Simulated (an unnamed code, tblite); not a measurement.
Removing and adding an electron: Nb(OEt)4 (C₈H₂₀NbO₄). Charge 0, multiplicity 2. Geometry: r2SCAN-D4/def2-SVP. The unnamed code, gas phase; energy differences of separate SCF runs; the oxidised species is a singlet (the triplet lies 2.50 eV higher at PBE0-D4/def2-TZVP); the reduced species is a singlet (the triplet lies 0.94 eV higher at PBE0-D4/def2-TZVP).

```xyz
33

Nb   -0.087    0.197   -0.485
O    -0.698    0.948    1.161
C    -1.234    0.624    2.415
C    -2.665    0.126    2.309
H    -0.598   -0.139    2.908
H    -1.196    1.531    3.049
H    -3.076   -0.101    3.305
H    -3.304    0.886    1.832
H    -2.713   -0.792    1.699
O    -0.510   -1.196   -1.724
C    -0.736   -2.579   -1.736
C    -1.843   -2.993   -0.781
H    -0.997   -2.876   -2.769
H     0.205   -3.104   -1.473
H    -2.023   -4.079   -0.837
H    -1.574   -2.746    0.260
H    -2.783   -2.473   -1.026
O     1.363   -0.759    0.306
C     2.656   -0.674    0.840
C     2.644   -0.095    2.244
H     3.096   -1.690    0.849
H     3.294   -0.056    0.177
H     3.667   -0.030    2.649
H     2.203    0.915    2.244
H     2.045   -0.728    2.918
O    -0.500    1.676   -1.602
C    -0.059    2.847   -2.232
C     1.304    2.674   -2.879
H    -0.809    3.125   -2.996
H    -0.032    3.674   -1.494
H     1.617    3.601   -3.385
H     2.066    2.422   -2.123
H     1.278    1.862   -3.623
```

In the def2 sets Nb takes a core potential; there is no spin–orbit coupling. The xTB rows come from tblite. Single mean-field runs in def2-TZVP are fitted with def2-universal-jkfit. No other spin state of charge 0 was run.

| level | −HOMO (eV) | vertical IE (eV) | −LUMO (eV) | vertical EA (eV) | HOMO–LUMO gap (eV) | IE − EA (eV) | remarks |
| --- | --- | --- | --- | --- | --- | --- | --- |
| GFN1-xTB | – | 11.10 | – | 5.98 | – | 5.12 | – |
| GFN2-xTB | – | 10.76 | – | 5.11 | – | 5.65 | – |
| PBE-D4/def2-TZVP | 3.37 | 5.90 | 2.08 | 0.05 | 1.29 | 5.84 | HOMO above zero (-1 singlet) |
| B97M-V/def2-TZVP | 3.78 | 6.13 | 2.01 | 0.04 | 1.76 | 6.10 | HOMO above zero (-1 singlet) |
| PBE0-D4/def2-TZVP | 4.79 | 6.32 | 1.14 | -0.05 | 3.65 | 6.38 | HOMO above zero (-1 singlet) |

Relaxing the oxidised species (r2SCAN-D4/def2-SVP) changes its energy by -1.37 eV at PBE-D4/def2-TZVP, so the adiabatic ionisation energy to this nearest minimum is 4.53 eV. At PBE0-D4/def2-TZVP it is 4.70 eV.     A HOMO above zero means that the electron is unbound at that level or that self-interaction error raises the level; the energy of removing that electron tells which. HOMO and LUMO are the levels of the spin that leaves or enters (xTB has no such levels and no spin-polarisation term). Other spin states of the ions may lie lower, which would lower the ionisation energy or raise the affinity. Raw xTB energy differences between charge states are shifted by several eV; the methods need an empirical correction for them. Sets without diffuse functions give affinities that are too small. A negative affinity means that the extra electron isn't bound; its size then hangs on the basis.

Wall time of the runs with 33 atoms in the input: PBE0-D4/def2-TZVP single point in the unnamed code (3 runs), 5.5 to 11 s each on one NVIDIA H100 GPU, with 2 threads; PBE-D4/def2-TZVP single point in the unnamed code (4 runs), 4.9 to 11 s each on one NVIDIA H100 GPU, with 2 threads; B97M-V/def2-TZVP single point in the unnamed code (3 runs), 7 to 12 s each on one NVIDIA H100 GPU, with 2 threads. They ran on 2 threads of AMD EPYC 7R13, plus one NVIDIA H100 GPU. Each time covers all that its run computed. The hosts and some GPUs were shared, so the times are rough. The unnamed code was a development build.
